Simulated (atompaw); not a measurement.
**Pseudopotential generation for rubidium (Rb): PAW (atompaw), PBE, scalar-relativistic.**

The input file (atompaw 4.2.0.5):

```
Rb 37
GGA-PBE scalarrelativistic loggrid 1500 logderivrange -4 5 226
5 5 3 0 0 0
5 0 1
5 1 0
0 0 0
c
c
c
v
v
c
c
v
v
c
2
2.80 2.75 2.60 2.20
n
n
y
0.45
n
modrrkj vanderbiltortho sinc
3 -0.5 troulliermartins
1.85
2.45
2.00
2.80
2.80
PWSCFOUT
UPFDX 0.0125d0 UPFXMIN -7.d0 UPFZMESH 37.d0
END
```

Command:

```bash
atompaw < Rb.input > Rb.log
```

Output (summary file):

```
Completed calculations for Rb (AE)

 Exchange-correlation type: GGA, Perdew-Burke-Ernzerhof

 Radial integration grid is logarithmic
 r0 =   2.3004967E-04 h =   8.5118378E-03   n =      1500 rmax =   8.0000000E+01

 Scalar relativistic calculation

 AEatom converged in  35 iterations
   nz     =  37.00
   delta  =       9.099722512656E-15

 All Electron Orbital energies:
  n  l      occupancy      energy
  1  0      2.0000000E+00 -1.1049653E+03
  2  0      2.0000000E+00 -1.4760271E+02
  3  0      2.0000000E+00 -2.1902673E+01
  4  0      2.0000000E+00 -2.3441379E+00
  5  0      1.0000000E+00 -1.6401295E-01
  2  1      6.0000000E+00 -1.3084553E+02
  3  1      6.0000000E+00 -1.6528056E+01
  4  1      6.0000000E+00 -1.1733486E+00
  5  1      0.0000000E+00 -5.5035104E-02
  3  2      1.0000000E+01 -7.6411717E+00

 Total energy
   Total                    :    -5962.39294121811599

 ---
 Completed calculations for Rb (SC)

 Exchange-correlation type: GGA, Perdew-Burke-Ernzerhof

 Radial integration grid is logarithmic
 r0 =   2.3004967E-04 h =   8.5118378E-03   n =      1500 rmax =   8.0000000E+01

 Scalar relativistic calculation

 SCatom converged in   4 iterations
   nz     =  37.00
   delta  =       2.743804193737E-17

 Valence Electron Orbital energies:
  n  l      occupancy      energy
   4  0      2.0000000E+00 -2.3441379E+00
   5  0      1.0000000E+00 -1.6401295E-01
   4  1      6.0000000E+00 -1.1733486E+00
   5  1      0.0000000E+00 -5.5035104E-02

 Total energy
   Total                    :    -5962.39294121995863
   Valence                  :     -239.84879698731464

 PAW parameters:
       lmax =            2
         rc =    2.8201658468882842
        irc =         1107
   rc_shape =    2.7725587161144585
    rc_vloc =    2.6121735682659590
    rc_core =    2.2032412237417716
   Vloc: Norm-conserving Troullier-Martins with l= 3;e=  -5.0000E-01
   Projector type: modified RKKJ projectors + Vanderbilt ortho.
   Sinc^2 compensation charge shape zeroed at   2.7726E+00

 Number of basis functions     5
 No.   n  nodes  l      Energy         Cp coeff         Occ
  1    4    3    0   -0.2344138E+01 -0.5449799E+01  0.2000000E+01
  2    5    4    0   -0.1640130E+00 -0.8162268E+02  0.1000000E+01
  3    4    2    1   -0.1173349E+01 -0.4273949E+01  0.6000000E+01
  4    5    3    1   -0.5503510E-01 -0.2983000E+03  0.0000000E+00
  5  999    1    2    0.4500000E+00 -0.1042997E+02  0.0000000E+00

 Eigenvalues of overlap operator (in the basis of projectors):
    1        5.59024045E-01
    2        8.29507688E-01
    3        1.11465992E+02
    4        5.35768630E+03
    5        1.03329008E+04

 Orbital leakage outside PAW augmentation regions
   orb  is_core?  %out_of_sphere
   1 0    T           0.00
   2 0    T           0.00
   3 0    T           0.00
   4 0    F           1.75
   5 0    F          92.71
   2 1    T           0.00
   3 1    T           0.00
   4 1    F           6.91
   5 1    F          98.10
   3 2    T           0.00

 Summary of PAW energies
   Total valence energy     :   -239.84868312669016
   Smooth energy            :     -5.16646393974129
   One center               :   -234.68221918694886
   Smooth kinetic           :     15.38666252532630
   Vloc energy              :    -13.40748445761774
   Smooth exch-corr         :     -8.54534196169073
   One-center xc            :   -192.77884367003125
```

The run took about 4.4 s on one core of a shared server CPU.
